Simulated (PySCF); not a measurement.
vinyl fluoride (C₂H₃F), singlet, geometry from GFN2-xTB. Base run: DF-B3LYP/def2-TZVPD (PySCF).

PySCF was given this input:
```python
from pyscf import gto, scf, dft
import numpy

mol = gto.Mole()
mol.atom = '''
    C    -0.000238    0.434500    0.000818
    C     1.180883   -0.142518   -0.007434
    F    -1.138499   -0.276021    0.006390
    H    -0.195829    1.497287    0.004003
    H     1.281838   -1.213290   -0.010060
    H     2.076615    0.448298   -0.011760
'''
mol.basis = 'def2-tzvpd'
mol.charge = 0
mol.spin = 0
mol.verbose = 4
mol.build()
print('smallest overlap eigenvalue', numpy.linalg.eigvalsh(mol.intor('int1e_ovlp'))[0])

mf = dft.RKS(mol)
mf.xc = 'b3lyp'
mf = mf.density_fit(auxbasis='def2-universal-jkfit')
mf.kernel()
```

Each row names what was changed in the base input (with any setting that the change needs). The remove_linear_dep_ rows call `scf.addons.remove_linear_dep_(mf, threshold=t, lindep=t)`, with the trigger `lindep` set to the same value as the threshold.

```tsv
change	ΔE vs base (µEh)	basis functions	orbitals kept	dipole (D)	SCF cycles	outcome
base	0.0	141	141	1.39	9	converged
remove_linear_dep_ threshold = 1e-3	-	141	-	-	50	not converged
remove_linear_dep_ threshold = 1e-5	0.0	141	141	1.39	9	converged
remove_linear_dep_ threshold = 1e-2	-	141	-	-	50	not converged
remove_linear_dep_ threshold = 1e-8	0.0	141	141	1.39	9	converged
remove_linear_dep_ threshold = 1e-6	0.0	141	141	1.39	9	converged
remove_linear_dep_ threshold = 1e-4	-	141	-	-	50	not converged
cart = on	[?]	[?]	[?]	1.39	9	converged
```

**Question.** Complete the blanks.

**Answer.** 
- cart = on, ΔE vs base (µEh): -1548
- cart = on, basis functions: 159
- cart = on, orbitals kept: 159
